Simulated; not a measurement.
Reactions of C6H14F2Si (`CC(C)(C)C[Si](C)(F)F`).

Program: an electronic-structure code. Geometries: PBE0-D4/def2-TZVP. ΔE: electronic, gas phase. CCSD(T)/CBS adds triple-zeta CCSD(T) − MP2 to the extrapolated MP2 energy (def2 sets, frozen cores). This one scheme is used for every species. Functionals use def2-TZVPP. def2 core potentials past Kr. For I outer-core shells are correlated without core-valence functions, which leaves a few kJ/mol of doubt a bond. Each species was taken in one conformer, which may not be the lowest.

| reaction | CCSD(T)/CBS(def2) (eV) |
| --- | --- |
| `CC(C)(C)C[Si](C)(F)F` + H₂O → `C[Si](O)(F)F` + `CC(C)(C)C` | -1.27 |
| `CC(C)(C)C[Si](C)(F)F` + `C[Si](C)(C)C` → `C[Si](C)(C)C[Si](C)(F)F` + `CC(C)(C)C` | ? |
| `CC(C)(C)C[Si](C)(F)F` + `N=C=O` → `C[Si](F)(F)N=C=O` + `CC(C)(C)C` | -1.15 |
| `CC(C)(C)C[Si](C)(F)F` + `[OH][AlH2]` → `C[Si](F)(F)[O][AlH2]` + `CC(C)(C)C` | -1.55 |
| `CC(C)(C)C[Si](C)(F)F` + HI → `C[Si](F)(F)I` + `CC(C)(C)C` | -0.91 |
| `CC(C)(C)C[Si](C)(F)F` + CH₃OH → `COC(C)(C)C` + `C[Si](C)(F)F` | 0.08 |
| `CC(C)(C)C[Si](C)(F)F` + `CC(C)I` → `C[Si](F)(F)I` + `CC(C)CC(C)(C)C` | -0.68 |
| `CC(C)(C)C[Si](C)(F)F` → `C[Si](C)(F)F` + `C=C(C)C` | ? |
| `CC(C)(C)C[Si](C)(F)F` + H₂O → `C[Si](F)(F)CO` + `CC(C)C` | 0.82 |
| `CC(C)(C)C[Si](C)(F)F` + `C=CC` → `C=C(C)CC(C)(C)C` + `C[SiH](F)F` | ? |

Task: Fill in the missing values. (Estimate.)

Result: The calculation gave: `CC(C)(C)C[Si](C)(F)F` + `C[Si](C)(C)C` → `C[Si](C)(C)C[Si](C)(F)F` + `CC(C)(C)C`: -0.25 eV; `CC(C)(C)C[Si](C)(F)F` → `C[Si](C)(F)F` + `C=C(C)C`: +0.86 eV; `CC(C)(C)C[Si](C)(F)F` + `C=CC` → `C=C(C)CC(C)(C)C` + `C[SiH](F)F`: +0.33 eV.

Largest T1 diagnostic: 0.018, for `N=C=O`.

Wall-clock times of runs on species here (2 to 26 atoms): PBE0-D4/def2-TZVPP single point (23 runs), 0.2 to 15 s each on 2 to 6 threads, plus one NVIDIA H100 GPU for 7 of the runs; PBE0-D4/def2-TZVP vibrational analysis (15 runs), 0.8 s to 3.6 min each on 2 to 4 threads. They ran on various AMD EPYC, Arm Neoverse and Intel Xeon processors (where recorded). Some hosts and some GPUs were shared, so the times are rough. The program was a development build.
